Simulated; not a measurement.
`[SnH3][CH2]C1=CC1` + `C#CCCl` → `C#C[CH](Cl)[SnH3]` + `CC1=CC1`  (formal exchange of groups at the Sn–C bond)

Program: an electronic-structure code. Geometries: PBE0-D4/def2-TZVP. ΔE: electronic, gas phase. CCSD(T)/CBS adds triple-zeta CCSD(T) − MP2 to the extrapolated MP2 energy (def2 sets, frozen cores). Functionals use def2-TZVPP. B3LYP here is the variant with VWN-RPA as its local correlation; programs differ in this. Elements past krypton have def2 core potentials. For Sn outer-core shells are correlated without core-valence functions, which leaves a few kJ/mol of doubt a bond. Each species was taken in one conformer, which may not be the lowest.

```tsv
level	ΔE (kJ/mol)	difference from CCSD(T)/CBS
PBE-D4	2.2	-1.1
r2SCAN-D4	2.1	-1.2
PBE0-D4	3.8	0.5
B3LYP-D4	2.7	-0.6
ωB97X-V	2.8	-0.5
ωB97M-V	2.4	-0.9
B2PLYP	3.5	0.2
PBE	2.8	-0.5
PBE0	4.2	0.9
SCS-MP2/def2-TZVPP	4.1	0.8
CCSD/def2-TZVPP	5.2	1.9
HF/def2-QZVPP	6.3	3.0
MP2/def2-QZVPP	3.2	-0.1
SCS-MP2/def2-QZVPP	3.6	0.3
MP2/CBS(def2)	2.7	-0.6
CCSD/CBS(def2)	4.2	0.9
CCSD(T)/CBS	3.3	0
```

Largest T1 diagnostic among the species: 0.013.

CCSD(T)/CBS has its own doubt, a few kJ/mol and more with outer-core shells, so smaller differences from it don't rank the levels.

Wall-clock times of runs on species here: PBE0-D4/def2-TZVP vibrational analysis (2 runs), 43 to 58 s each. They ran on 2 to 4 threads of Arm Neoverse V2 or Intel Xeon Platinum 8581C. Shared hosts; development build.
